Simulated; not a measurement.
A set of 12 reactions (redistribution), with CCSD(T)/CBS values in kJ/mol:

```csv
reaction,ΔE
`Cl[SiH2]I` + `CB[SiH2]N` → `C[SiH](Cl)I` + `B[SiH2]N`,-7.1
`C[O][SnH2][F]` + `FC[SiH2][AlH][Cl]` → `FC[SiH2][SnH2][F]` + `C[O][AlH][Cl]`,-106.5
`CN[SiH2]F` + `NC#[C][AlH][NH2]` → `CN[SiH](N)F` + `C#[C][AlH][NH2]`,-124.8
`[NH2][GeH]` + `[SiH3]N([SiH3])[Si]S` → `[SiH3][N]([SiH3])[GeH]` + `N[Si]S`,-18.5
`Cl[SiH2]O[SiH](Cl)Cl` + `[GeH3][SnH3]` → `Cl[SiH2][SnH3]` + `Cl[SiH](Cl)[O][GeH3]`,99.4
`O[SiH](F)[TeH]` + `[SiH3]C1BO1` → `O[SiH]([SiH3])[TeH]` + `FC1BO1`,208.1
`[NH]=[Nb]([NH2])([OH])[F]` + `[NH]=[Ta]([NH2])([OH])[OH]` → `[NH]=[Nb]([OH])([OH])[F]` + `[NH]=[Ta]([NH2])([NH2])[OH]`,7.7
`O[SiH2]S[SiH](O)O` + `C=C[SiH2][SiH2]S` → `C=C[SiH](O)S[SiH2]O` + `O[SiH2][SiH2]S`,25.9
`O=C[NH][GeH3]` + `[F][SnH]([SiH3])[Cl]` → `[F][SnH]([Cl])[GeH3]` + `O=CN[SiH3]`,-54.6
`O[SiH2]CCl` + `F[C]1=C[BH][AlH]1` → `O[SiH](F)CCl` + `[BH]1C=[CH][AlH]1`,-205.7
`[SiH3]S[SiH2]S[SiH3]` + `C#[C][AlH][F]` → `C#C[SiH2]S[SiH3]` + `[F][AlH][S][SiH3]`,-21.6
`Cl[SiH2]I` + `N/C=C/[CH2][AlH2]` → `N/C=C\[SiH2]I` + `[AlH2][CH2]Cl`,120.9
```

Gas-phase electronic energies from the program, PBE0-D4/def2-TZVP geometries. CCSD(T)/CBS is the MP2 limit (def2-TZVPP, def2-QZVPP) plus CCSD(T) − MP2 in def2-TZVPP, frozen cores. This one scheme is used for every species. Double bonds are as drawn, so ΔE can hold a change between cis and trans. Functionals use def2-TZVPP. B3LYP here is the variant with VWN-RPA as its local correlation; programs differ in this. def2 core potentials past Kr. For Ge, I, Nb, Sn, Ta, Te outer-core shells are correlated without core-valence functions, which leaves a few kJ/mol of doubt a bond. Scalar relativity is left out up to krypton. One conformer a species, not always the lowest. Close contacts that the SMILES don't draw, and that count in the energies: Al···F 2.02 Å in `FC[SiH2][AlH][Cl]`.

(1) Give the mean, mean absolute and largest difference (level minus CCSD(T)/CBS, kJ/mol) for: PBE-D4, r2SCAN-D4, PBE0-D4, ωB97M-V, B2PLYP, r2SCAN, PBE0, B3LYP, HF/def2-TZVPP, MP2/def2-TZVPP, SCS-MP2/def2-TZVPP, HF/def2-QZVPP, SCS-MP2/def2-QZVPP, HF/CBS(def2). (Best estimate.)

The largest T1 diagnostic in the set is 0.021, for `[NH]=[Nb]([OH])([OH])[F]` (customary mark 0.02).

CCSD(T)/CBS is a level of theory with its own doubt, and the functionals carry their triple-zeta basis error, so these figures describe this set and don't rank the functionals.

Answers

(1) Computed: 
```tsv
level	mean	mean absolute	largest
PBE-D4	3.1	10.4	-33.0
r2SCAN-D4	2.6	5.5	18.5
PBE0-D4	2.0	8.0	-24.9
ωB97M-V	1.2	2.9	9.3
B2PLYP	0.3	3.5	12.2
r2SCAN	2.5	5.6	19.1
PBE0	1.7	8.6	26.6
B3LYP	0.2	7.1	21.5
HF/def2-TZVPP	-2.8	6.4	-23.3
MP2/def2-TZVPP	0.4	3.3	9.4
SCS-MP2/def2-TZVPP	-0.2	2.7	8.1
HF/def2-QZVPP	-2.7	6.5	-21.7
SCS-MP2/def2-QZVPP	-0.4	2.5	11.2
HF/CBS(def2)	-2.7	6.5	-21.5
```

Wall-clock times of runs on species here (5 to 15 atoms): PBE-D4/def2-TZVPP single point (47 runs), 0.9 to 8 s each on 2 to 4 threads, plus one NVIDIA H100 GPU for 4 of the runs; r2SCAN-D4/def2-TZVPP single point (47 runs), 1.8 to 10 s each on 2 to 4 threads, plus one NVIDIA H100 GPU for 4 of the runs; wB97M-V/def2-TZVPP single point (47 runs), 3.3 to 23 s each on 2 to 4 threads, plus one NVIDIA H100 GPU for 4 of the runs; MP2/def2-QZVPP single point (45 runs), 4 to 76 s each on 2 to 4 threads, plus one NVIDIA H100 GPU for 5 of the runs; CCSD(T)/def2-QZVPP single point (2 runs), 65 to 84 s each on 2 to 4 threads; PBE0-D4/def2-TZVP vibrational analysis (38 runs), 20 s to 7.4 min each on 2 to 4 threads. They ran on various AMD EPYC, Arm Neoverse and Intel Xeon processors (where recorded). Some hosts and some GPUs were shared, and the program was a development build.
